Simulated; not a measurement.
Dispersion coefficients C6 (hartree bohr^6) between ground-configuration atoms and ions, from the Casimir-Polder integral (3/pi) of alpha_A(iw) alpha_B(iw). Method: non-relativistic Kohn-Sham, LB94 model potential, spin-polarised, spherical densities, point nucleus; open shells are filled with parallel spins first (spin-orbit coupling, left out, can overturn this in heavy ions); computed with a radial shooting solver on a logarithmic mesh with Libxc functionals. Response by self-consistent Sternheimer equations with the Hartree and adiabatic LDA kernel. For heavy and open-shell atoms this level of theory can miss by tens of per cent.

C6,Ru,Cf+,Lr,Pm+,Cm,Tb+,Nb3+,Sn,Rb
Ru,417.1,,,,,,,,
Cf+,562.0,786.8,,,,,,,
Lr,1114,1584,3243,,,,,,
Pm+,544.1,763.1,1542,740.8,,,,,
Cm,1016,1440,2936,1400,2660,,,,
Tb+,489.1,683.3,1378,663.1,1252,593.9,,,
Nb3+,86.89,108.2,195.2,102.7,182.4,93.35,24.86,,
Sn,471.1,628.7,1246,609.0,1137,548.1,98.03,534.8,
Rb,906.4,1341,2773,1307,2506,1162,147.8,1001,2493

Static polarisabilities (bohr^3): Ru ([Kr] 4d7 5s1) 49.19, Cf+ ([Rn] 5f10 7s1) 85.54, Lr ([Rn] 5f14 7s2 7p1) 183.5, Pm+ ([Xe] 4f5 6s1) 83.59, Cm ([Rn] 5f7 6d1 7s2) 164.5, Tb+ ([Xe] 4f9 6s1) 72.58, Nb3+ ([Kr] 4d2) 5.659, Sn ([Kr] 4d10 5s2 5p2) 51.37, Rb ([Kr] 5s1) 205.6. The combination rule 2 Ca Cb / ((alpha_b/alpha_a) Ca + (alpha_a/alpha_b) Cb) gives 162.4 for Nb3+-Cm, against 182.4 from the integral.

Timing: 9 timed runs behind this needed 1.8 to 7.5 s of wall time each (median 3 s), on one thread (processor not recorded).
